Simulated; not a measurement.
A set of 12 reactions (ligand exchange), with CCSD(T)/CBS values in kJ/mol:

```tsv
reaction	ΔE
`O[SiH](O)[SiH](Cl)Cl` + `O[SiH3]` → `[SiH3]O[SiH](Cl)Cl` + `O[SiH2]O`	-140.3
`N[SiH](Br)CF` + HCl → `N[SiH](Cl)Br` + `CF`	-115.3
`CBB(C)F` + `[SiH3]N[SiH3]` → `CBN([SiH3])[SiH3]` + `CBF`	-148.5
`O[Si]S` + HBr → `O[Si]Br` + H₂S	-50.0
`C[S][SnH]([Cl])[Cl]` + CH₃OH → `C[O][SnH]([Cl])[Cl]` + CH₃SH	39.8
`F[SiH2]O[SiH](F)F` + `N[SiH](F)F` → `F[SiH2]N[SiH](F)F` + `O[SiH](F)F`	50.8
`C=[N][SnH]([CH3])[OH]` + H–F → `[CH3][SnH]([OH])[F]` + `C=N`	-65.1
`[SiH3]OBCl` + CH₃SH → `CSBO[SiH3]` + HCl	18.8
`C=C(O)BCl` + H–F → `C=C(O)BF` + HCl	-42.2
`[SiH3][SiH2][InH2]` + `[NH2][AlH][OH]` → `[NH2][AlH][O][SiH2][SiH3]` + `[InH3]`	-59.4
`COB(O)Br` + H₂S → `COB(S)Br` + H₂O	58.0
`BB[SiH2]F` + `N[SiH3]` → `F[SiH2]N[SiH3]` + `BB`	-87.9
```

Isolated molecules relaxed with PBE0-D4/def2-TZVP; ΔE leaves out vibrations. CBS: MP2 limit from def2 TZ/QZ plus the TZ coupled-cluster correction, frozen cores. This one scheme is used for every species. Functionals use def2-TZVPP. B3LYP here is the variant with VWN-RPA as its local correlation; programs differ in this. def2 core potentials past Kr. For Br, In, Sn outer-core shells are correlated without core-valence functions, which leaves a few kJ/mol of doubt a bond. Scalar relativity is left out up to krypton. Each species was taken in one conformer, which may not be the lowest.

Give the mean, mean absolute and largest difference (level minus CCSD(T)/CBS, kJ/mol) for: PBE-D4, r2SCAN-D4, PBE0-D4, B2PLYP, r2SCAN, PBE0, B3LYP, MP2/def2-TZVPP, CCSD/def2-TZVPP, HF/def2-QZVPP, MP2/def2-QZVPP, SCS-MP2/def2-QZVPP, MP2/CBS(def2), CCSD/CBS(def2). (An estimate is asked.)

Computed: 
```
             level  mean  mean absolute  largest
            PBE-D4   5.9            9.2     30.0
         r2SCAN-D4   0.8            3.8    -10.7
           PBE0-D4   4.2            5.7     19.1
            B2PLYP  -1.2            4.3     -9.4
            r2SCAN   0.8            4.1    -12.4
              PBE0   4.4            6.8     17.7
             B3LYP   0.4            7.1    -17.5
    MP2/def2-TZVPP  -1.6            4.0      8.9
   CCSD/def2-TZVPP  -0.7            3.8      9.0
     HF/def2-QZVPP  -6.8           18.4    -32.8
    MP2/def2-QZVPP  -1.8            4.3     -8.0
SCS-MP2/def2-QZVPP  -2.9            4.2    -11.0
     MP2/CBS(def2)  -1.4            4.8     -7.6
    CCSD/CBS(def2)  -0.5            2.7      4.2
```

The largest T1 diagnostic in the set is 0.015, for `O[Si]S` (customary mark 0.02).

CCSD(T)/CBS is a level of theory with its own doubt, and the functionals carry their triple-zeta basis error, so these figures describe this set and don't rank the functionals.

Wall-clock times of runs on species here (2 to 15 atoms): PBE-D4/def2-TZVPP single point (43 runs), 0.2 to 8.5 s each on 2 to 4 threads, plus one NVIDIA H100 GPU for 2 of the runs; r2SCAN-D4/def2-TZVPP single point (43 runs), 0.45 to 16 s each on 2 to 4 threads, plus one NVIDIA H100 GPU for 2 of the runs; MP2/def2-QZVPP single point (25 runs), 3.1 to 58 s each on 2 to 4 threads, plus one NVIDIA H100 GPU for 3 of the runs; PBE0-D4/def2-TZVP vibrational analysis (37 runs), 0.8 s to 3.5 min each on 2 to 4 threads, plus one NVIDIA H100 GPU for 2 of the runs. They ran on various AMD EPYC, Arm Neoverse and Intel Xeon processors (where recorded). Some hosts and some GPUs were shared, so the times are rough. The program was a development build.
